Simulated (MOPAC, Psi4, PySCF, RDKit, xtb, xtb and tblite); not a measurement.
Internal rotation in SMILES C[Si](C)(C)c1ccc(C=O)s1. Scanned: dihedral S11–C8–C9–O10; all other coordinates were relaxed at GFN2-xTB. Points at φ and −φ are mirror images.

Geometry of the scan point at 140° (Å):
```
23

C     -1.4886     2.1641    -0.2656
Si    -1.3939     0.2702    -0.0807
C     -2.3649    -0.3255     1.4438
C     -2.0011    -0.5926    -1.6680
C      0.4261    -0.1928     0.1608
C      1.0265    -0.8444     1.2054
C      2.4144    -0.9785     1.0700
C      2.8848    -0.4695    -0.1165
C      4.2605    -0.3044    -0.5441
O      5.1926    -0.0997     0.1936
S      1.5928     0.2339    -1.0369
H     -2.5075     2.4920    -0.4470
H     -0.8793     2.5046    -1.0977
H     -1.1347     2.6694     0.6283
H     -2.2939    -1.4015     1.5681
H     -2.0017     0.1389     2.3552
H     -3.4167    -0.0770     1.3474
H     -1.4062    -0.2923    -2.5256
H     -1.9346    -1.6734    -1.5845
H     -3.0359    -0.3426    -1.8804
H      0.4739    -1.2023     2.0556
H      3.0583    -1.4493     1.7914
H      4.3852    -0.2839    -1.6462
```

Levels of theory: GFN2-xTB (xtb and tblite); MMFF94 // GFN2-xTB (RDKit); PBE/def2-SVP // GFN2-xTB (Psi4); PBE-D3(BJ)/def2-SVP // GFN2-xTB (Psi4); UFF // GFN2-xTB (RDKit); PM3, restricted, heats of formation // GFN2-xTB (MOPAC); AM1, restricted, heats of formation // GFN2-xTB (MOPAC); GFN1-xTB // GFN2-xTB (xtb); RKS-B3LYP/6-31G* = restricted B3LYP/6-31G*, spherical d, density fitting // GFN2-xTB in PySCF; RKS-B3LYP/LANL2DZ = restricted B3LYP/LANL2DZ, with its core potentials past Ne // GFN2-xTB (PySCF).

Least-squares fit of E(φ) = a0 + Σ (a_n cos nφ + b_n sin nφ), n = 1 to 4, to the 18 scan points, in kJ/mol above the lowest point of each profile (levels whose profile four harmonics don't fit are not listed):

```tsv
method	a0	a1	b1	a2	b2	a3	b3	a4	b4	rms of fit
GFN2-xTB	16.89	1.23	0.00	-17.26	0.00	-0.36	0.00	1.44	0.00	0.18
MMFF94	23.99	5.70	0.00	-19.61	0.00	-0.07	0.00	1.53	0.00	0.22
PBE/def2-SVP	24.73	-0.95	0.00	-24.61	0.00	-0.58	0.00	1.77	0.00	0.28
PBE-D3(BJ)/def2-SVP	24.87	-0.95	0.00	-24.74	0.00	-0.61	0.00	1.79	0.00	0.28
UFF	21.22	1.01	0.00	-22.14	0.00	0.33	0.00	2.73	0.00	0.54
PM3	7.65	3.63	0.00	-2.73	0.00	0.93	0.00	-0.76	0.00	0.30
AM1	7.49	0.02	0.00	-6.63	0.00	0.89	0.00	-0.26	0.00	0.21
GFN1-xTB	15.20	0.72	0.00	-15.42	0.00	-0.04	0.00	0.95	0.00	0.08
RKS-B3LYP/6-31G*	24.87	-2.26	0.00	-23.27	0.00	-0.56	0.00	1.44	0.00	0.16
RKS-B3LYP/LANL2DZ	24.49	-1.48	0.00	-24.08	0.00	-0.46	0.00	1.80	0.00	0.23
```

MMFF94 has few fitted parameters for silicon.
